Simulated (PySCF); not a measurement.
Species: C₇H₁₄GeO.
SMILES with atom numbers: `[CH3:1][CH2:2][C@@H:3]1[CH:4]=[CH:5][C@@H:6]([O:7][CH3:8])[GeH2:9]1` (hydrogens: H10, H11, H12 on C1; H13, H14 on C2; H15 on C3; H16 on C4; H17 on C5; H18 on C6; H19, H20, H21 on C8; H22, H23 on Ge9)

The closed-shell ground state was solved at several levels (PySCF, density fitting, gas phase). Geometry: PBE0-D3(BJ)/def2-SVP, one conformer, isolated molecule. The calculation is non-relativistic and has no spin–orbit coupling, an omission that weighs most on germanium.

```
        level  basis functions  total energy (Eh)  HOMO (eV)  LUMO (eV)  gap (eV)  dipole (D)
PBE0/pcSseg-1              247         -2426.4137      -7.07       0.05      7.12        1.16
 KT2/pcSseg-1              247         -2441.5916      -5.81      -1.02      4.79        1.07
```

(1) What might B3LYP/def2-SVPD (313 basis functions) give for the same quantities?

(2) Over all these levels, which gives the widest orbital gap and which the narrowest?

(3) How far do the dipole and the HOMO energy spread over the levels?

Answers

(1) Total energy -2426.9071 Eh, HOMO -6.90 eV, LUMO -0.30 eV, gap 6.60 eV, dipole 1.21 D.

(2) PBE0/pcSseg-1 (global hybrid, 25 % exact exchange) has the widest, 7.12 eV, and KT2/pcSseg-1 (GGA) the narrowest, 4.79 eV. The two share the basis. From the narrowest to the widest the HOMO moves by -1.26 eV and the LUMO by +1.07 eV.

(3) The dipole runs from 1.07 to 1.21 D (mean 1.15 D) and the HOMO from -7.07 to -5.81 eV.

Wall-clock times with 23 atoms in the input: PBE0/pcSseg-1 NMR shielding, 1.9 min; KT2/pcSseg-1 NMR shielding, 2.2 min; TDDFT B3LYP/def2-SVPD, 19 min. They ran on one thread of Arm Neoverse N1. This isn't a like-for-like benchmark. The hosts were shared, so the times are rough.
